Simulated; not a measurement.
Geometry (Å), basis def2-TZVPD:
```xyz
3

Sn    -0.02040    -0.03270     1.26127
I      1.12140    -1.94937    -0.62789
I     -1.10215     1.98021    -0.56199
```

Output of a run of the program:

```
WARN dft: RAYON_NUM_THREADS=1 ignored (pool sized by the plan → 1); use --threads N
Functional definition: HSE06
integrals: 0.14 GiB planned
1406 factors; their error is unknown
integrals: 0.17 GiB planned
73 factors; integrals over basis functions are off by at most 1.2e-4 eV
mean field: 1.48 GiB planned
mean field evaluation 1: about -22038.5974 eV, gradient 1.0e1 eV
mean field evaluation 2: about -22038.4471 eV, gradient 1.2e1 eV
mean field evaluation 4: about -22038.9608 eV, gradient 3.5e-1 eV
mean field evaluation 8: about -22039.5148 eV, gradient 1.7e-1 eV
mean field evaluation 16: about -22039.5149 eV, gradient 3.0e-5 eV
mean field -22039.51493623 eV, -809.9372349868 hartree, gradient 4.2e-6 eV, S^2 0.754646; 0 other end points of the search recorded, 0 dependent functions left out
the calculation of the forces begins
reference -22039.51499197 eV, -809.9372370353 hartree; 37, 36 occupied and 137, 138 virtual orbitals, 1406 factors
Total energy: -22039.51499197 eV, -809.9372370353 hartree
Atom 0 at    -0.020398    -0.032697     1.261274 Å, force     0.004152     0.006655    -0.256731 eV/Å
Atom 1 at     1.121399    -1.949366    -0.627894 Å, force    -0.074497     0.124659     0.130512 eV/Å
Atom 2 at    -1.102155     1.980212    -0.561987 Å, force     0.070345    -0.131314     0.126219 eV/Å
Dipole moment:    -0.005197    -0.008330     0.321324 e Å
```

Question: Write an input that produces this run.

Answer: This is not unique; one that fits is 
Input:
```yaml
crystal:
  periodic: [false, false, false]
  atoms:
    - {symbol: Sn, position_ang: [-0.02039849, -0.03269684, 1.26127392]}
    - {symbol: I, position_ang: [1.12139866, -1.94936602, -0.62789437]}
    - {symbol: I, position_ang: [-1.10215480, 1.98021209, -0.56198669]}
basis:
  gaussian:
    orbitals: def2-TZVPD
hamiltonian:
  xc: {name: HSE06}
total_charge: -1
magnetization: {spin_polarized: true, initial_magnetization: 1}
output: {forces: true}
```
